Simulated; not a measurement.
Reactions of C3H5BO (`BC1OC1=C`).

Computed with an electronic-structure code on PBE0-D4/def2-TZVP structures; ΔE is electronic, products minus reactants. CCSD(T)/CBS adds triple-zeta CCSD(T) − MP2 to the extrapolated MP2 energy (def2 sets, frozen cores). This one scheme is used for every species. DFT in def2-TZVPP. B3LYP here is the variant with VWN-RPA as its local correlation; programs differ in this. For Se outer-core shells are correlated without core-valence functions, which leaves a few kJ/mol of doubt a bond. Scalar relativity is left out up to krypton. Each species was taken in one conformer, which may not be the lowest.

```csv
reaction,B3LYP-D4 (eV),r2SCAN-D4 (eV),PBE-D4 (eV)
`BC1OC1=C` + `C=C=CN` → `BNC=C=C` + `C=C1CO1`,-1.43,-1.39,-1.39
`BC1OC1=C` + CH₃SH → `BSC` + `C=C1CO1`,-0.92,-0.96,-0.98
`BC1OC1=C` + H₂Se → `B[SeH]` + `C=C1CO1`,-0.74,-0.77,-0.79
`BC1OC1=C` + `CC(O)[SiH3]` → `BOC(C)[SiH3]` + `C=C1CO1`,-1.42,-1.36,-1.34
`BC1OC1=C` + `CNCN` → `BN(C)CN` + `C=C1CO1`,-1.44,-1.43,-1.44
`BC1OC1=C` + `BC=C` → `B/C=C/B` + `C=C1CO1`,0.07,0.10,0.10
```

(1) Give the CCSD(T)/CBS values in the same order. (An estimate is asked.)

Largest T1 diagnostic: 0.014, for `BSC`.

## Answers

(1) The calculation gave: -1.43, -0.94, -0.81, -1.39, -1.46, 0.06 eV.

Wall-clock times of runs on species here (3 to 14 atoms): PBE-D4/def2-TZVPP single point (14 runs), 0.4 to 3.9 s each; PBE0-D4/def2-TZVP vibrational analysis (12 runs), 4.5 s to 3.3 min each. They ran on 2 to 4 threads of various AMD EPYC, Arm Neoverse and Intel Xeon processors (where recorded). Some hosts were shared with other jobs. The program was a development build.
